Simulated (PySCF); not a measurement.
Compound: TcMe(NCMe)O3, C3H6NO3Tc (singlet state).
Bonds: Tc1–C2, Tc1–N6, Tc1–O12, Tc1–O13, Tc1–O14, N6–C7, C7–C8. Hydrogens: H3, H4, H5 on C2; H9, H10, H11 on C8.

Theory: PBE0-D3(BJ)/def2-SVP geometry optimisation, gas phase, def2 core potentials past Kr in PySCF 2.14.0.

(1) List the bond lengths and angles at this level.

Answers

(1) 
```tsv
bond	length (Å)
Tc1–C2	2.062
Tc1–N6	2.849
Tc1–O12, Tc1–O13, Tc1–O14	1.669
C2–H3, C2–H4, C2–H5	1.099
N6–C7	1.154
C7–C8	1.451
C8–H9, C8–H10, C8–H11	1.099
```

Bonds in one row agree within 0.01 Å and their mean is given. A selection of angles:
```tsv
angle	degrees
C2–Tc1–N6	179.1
C2–Tc1–O12	101.8
N6–Tc1–O12	79.1
N6–Tc1–O13	78.1
O12–Tc1–O13	116.2
Tc1–N6–C7	177.9
N6–C7–C8	179.8
```

Tc1 (technetium bonded to C, N and 3 O) is trigonal bipyramidal (τ5 = (β − α)/60° = 1.05 from the two widest angles, 179.1° and 116.2° (0 for a square pyramid, 1 for a trigonal bipyramid)). All 3 O–Tc bonds measure 1.669 Å.

Point group: near C3v, missed by 0.20 Å at most; the miss may be what the optimiser left on a soft mode. No frequency check.

Time and hardware: the PBE0-D3(BJ)/def2-SVP geometry optimisation behind this (14 atoms in its input) took 1.9 min of wall time on one thread of Arm Neoverse V2, with a peak memory of 0.75 GiB. The host was shared with other jobs.
